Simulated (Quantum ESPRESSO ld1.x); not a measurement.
Values are calculated unless marked as measured or tabulated.
Species: U80+. Configuration: [Ne] 3s2 (the NIST ground configuration). Level of theory: scalar-relativistic Kohn-Sham, LDA (Slater exchange, Perdew-Zunger correlation), spin-polarised, spherical densities, point nucleus (ld1.x of Quantum ESPRESSO 7.5).

Normalised radial functions P(r) = r R(r), r in bohr:

r               2s      2p       3s
0.0008336   1.0598  0.0300   0.5523
0.0009249   1.1330  0.0354   0.5902
0.001035    1.2159  0.0423   0.6331
0.001148    1.2965  0.0500   0.6748
0.001274    1.3804  0.0590   0.7181
0.001425    1.4741  0.0706   0.7663
0.001581    1.5639  0.0833   0.8124
0.001754    1.6556  0.0983   0.8594
0.001946    1.7485  0.1159   0.9068
0.002177    1.8489  0.1385   0.9577
0.002416    1.9413  0.1632   1.0043
0.00268     2.0312  0.1922   1.0493
0.002998    2.1234  0.2290   1.0949
0.003327    2.2026  0.2693   1.1334
0.003691    2.2730  0.3164   1.1668
0.004096    2.3318  0.3712   1.1935
0.004581    2.3785  0.4403   1.2128
0.005083    2.4025  0.5150   1.2197
0.00564     2.4037  0.6014   1.2138
0.006309    2.3745  0.7088   1.1902
0.007       2.3141  0.8237   1.1497
0.007768    2.2166  0.9544   1.0886
0.008619    2.0771  1.1024   1.0043
0.00964     1.8749  1.2823   0.8849
0.0107      1.6345  1.4691   0.7453
0.01187     1.3404  1.6754   0.5769
0.01328     0.9618  1.9186   0.3629
0.01473     0.5533  2.1626   0.1351
0.01635     0.0928  2.4215  -0.1178
0.01814    -0.4134  2.6911  -0.3908
0.02029    -0.9989  2.9871  -0.6984
0.02251    -1.5655  3.2593  -0.9856
0.02498    -2.1365  3.5195  -1.2602
0.02794    -2.7318  3.7734  -1.5229
0.031      -3.2410  3.9718  -1.7159
0.0344     -3.6818  4.1207  -1.8387
0.03817    -4.0293  4.2072  -1.8709
0.04269    -4.2736  4.2176  -1.7830
0.04737    -4.3619  4.1411  -1.5730
0.05256    -4.3082  3.9775  -1.2333
0.05879    -4.0937  3.7057  -0.7282
0.06523    -3.7637  3.3733  -0.1491
0.07238    -3.3329  2.9792   0.5028
0.08032    -2.8351  2.5443   1.1818
0.08983    -2.2686  2.0590   1.8797
0.09968    -1.7557  1.6204   2.4335
0.1106     -1.2899  1.2177   2.8407
0.1237     -0.8682  0.8452   3.0692
0.1373     -0.5630  0.5675   3.0679
0.1523     -0.3405  0.3576   2.8718
0.169      -0.1907  0.2100   2.5184
0.189      -0.0929  0.1084   2.0283
0.2098     -0.0432  0.0536   1.5417
0.2328     -0.0181  0.0240   1.0867
0.2603     -0.0062  0.0090   0.6806
0.2889     -0.0020  0.0032   0.4020
0.3205     -0.0006  0.0010   0.2154
0.3557     -0.0001  0.0003   0.1038
0.3978     0.0000  0.0001   0.0415
0.4414     0.0000  0.0000   0.0154

2s: eigenvalue -29271 eV, 1 radial node at r = 0.0167 bohr, <r> = 0.0566 bohr, 90 % of the charge inside 0.0883 bohr. 2p: eigenvalue -25632 eV, 0 radial nodes, <r> = 0.0526 bohr, 90 % of the charge inside 0.0857 bohr. 3s: eigenvalue -11965.8 eV, 2 radial nodes at r = 0.0156, 0.0669 bohr, <r> = 0.137 bohr, 90 % of the charge inside 0.200 bohr.

Time and hardware: the run behind this needed 0.55 s of wall time on one thread (processor not recorded).
